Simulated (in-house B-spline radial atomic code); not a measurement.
# TDHF excitations of the astatine ion At⁵⁺

Method: TDHF. Computed with a B-spline radial code for spherical atoms: linear response of the closed shell [Xe] 4f14 5d10 6s2 with bare exchange (time-dependent Hartree-Fock); scalar-relativistic (spin-free one-electron X2C), finite nucleus, no spin-orbit coupling, no double excitations, S, P, D and F terms only; shells from n = 4 respond. Only terms of natural parity with L up to 3 were computed.

Spin-orbit coupling is strong here, so these LS terms don't match observed levels.

Command:
```bash
python run_td.py task.json out
```
Settings (radii: box in bohr, nucleus in fm):
```
Z                        85
electrons                80
configuration            [Xe] 4f14 5d10 6s2
hamiltonian              x2c
method                   hf
box_radius               16.35
rms_radius               5.53912
intervals                70
```

Time taken, with all properties: 3.2 s on 1 thread of Intel(R) Xeon(R) Platinum 8559C (Emerald Rapids) (shared host).

The lowest states, in the order of their Tamm-Dancoff energies; the method's threshold (minus the highest occupied level) is 72.19 eV. Labels give the largest channel, * marks a mixed state, and oscillator strengths are full-response dipole values. Energies in eV:

```
     state  full response  Tamm-Dancoff  oscillator strength
6s → 6p 3P         13.042        13.410                    -
6s → 6p 1P         17.318        17.735                 1.77
6s → 6d 3D          33.16         33.17                    -
6s → 6d 1D          34.23         34.27                    -
6s → 5f 3F          34.28         34.41                    -
6s → 7s 3S          35.47         35.49                    -
6s → 5f 1F          35.80         35.86                    -
6s → 7s 1S          36.41         36.46                    -
6s → 7p 3P          41.41         41.46                    -
6s → 7p 1P          41.94         41.97               0.0931
5d → 6p 3P              ?             ?                    -
5d → 6p 3F              ?             ?                    -
5d → 6p 1F          43.55         43.63                    -
5d → 6p 1P          44.44         44.55                 1.21
6s → 7d 3D          49.07         49.07                    -
6s → 6f 3F          49.18         49.20                    -
```

Problem. Where does 5d → 6p 3P lie?

Solution. At 42.35 eV in full response, 42.41 eV in Tamm-Dancoff.

Problem. Where does 5d → 6p 3F lie?

Solution. At 42.88 eV in full response, 43.02 eV in Tamm-Dancoff.

Problem. How large is the singlet-triplet splitting of 6s → 6p (P terms) in Tamm-Dancoff?

Solution. 4.33 eV, from the unrounded values.

Problem. What polarisabilities and dispersion coefficient does the method give?

Solution. Dipole 6.469 bohr³, quadrupole 11.71 bohr⁵, C6 32.14 hartree·bohr⁶ for two such species.
